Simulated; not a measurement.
Ac I, configuration [Rn] 5f2 6d1 (not the ground configuration). Method: scalar-relativistic Kohn-Sham, r2SCAN, spin-polarised, spherical densities, finite nucleus; open shells are filled with parallel spins first (spin-orbit coupling, left out, can overturn this in heavy ions); meta-GGA in the generalised Kohn-Sham scheme; Fermi nuclear charge, rms radius 5.6697 fm; computed with a radial shooting solver on a logarithmic mesh with Libxc functionals.

Radial electron density D(r) = 4 pi r^2 rho(r):

| r (bohr) | D(r) (e/bohr) | spin D(r) |
|---|---|---|
| 0.0005641 | 8.357 | -0.0000175 |
| 0.0008021 | 13.74 | -0.0000286 |
| 0.001141 | 22.13 | -0.0000456 |
| 0.001622 | 34.70 | -0.0000708 |
| 0.002306 | 52.39 | -0.000106 |
| 0.003279 | 75.04 | -0.000150 |
| 0.0047 | 100.4 | -0.000206 |
| 0.006683 | 120.5 | -0.000277 |
| 0.009502 | 127.2 | -0.000414 |
| 0.01351 | 118.8 | -0.000747 |
| 0.01921 | 112.5 | -0.00141 |
| 0.02732 | 133.7 | -0.00198 |
| 0.03884 | 169.0 | -0.000533 |
| 0.05523 | 162.0 | 0.00473 |
| 0.07853 | 136.4 | 0.0102 |
| 0.1117 | 161.6 | 0.0156 |
| 0.1601 | 137.9 | 0.0451 |
| 0.2276 | 98.77 | 0.0906 |
| 0.3236 | 116.1 | 0.0706 |
| 0.4601 | 64.07 | -0.00542 |
| 0.6543 | 36.31 | 0.113 |
| 0.9303 | 24.71 | 0.365 |
| 1.323 | 11.07 | 0.429 |
| 1.881 | 6.527 | 0.535 |
| 2.675 | 2.481 | 0.570 |
| 3.803 | 0.5798 | 0.376 |
| 5.407 | 0.1830 | 0.178 |
| 7.751 | 0.08704 | 0.0870 |
| 11.02 | 0.06649 | 0.0665 |
| 15.67 | 0.04792 | 0.0479 |
| 22.28 | 0.01592 | 0.0159 |
| 31.68 | 0.001137 | 0.00114 |

D(r) has 4 maxima, at r = 0.00913, 0.0445, 0.124, 0.308 bohr, and minima at 0.0182, 0.0785, 0.220 bohr, inside which lie 1.85, 10.89, 30.13 electrons.

The calculation behind this took 0.47 s of wall time on one thread (processor not recorded).
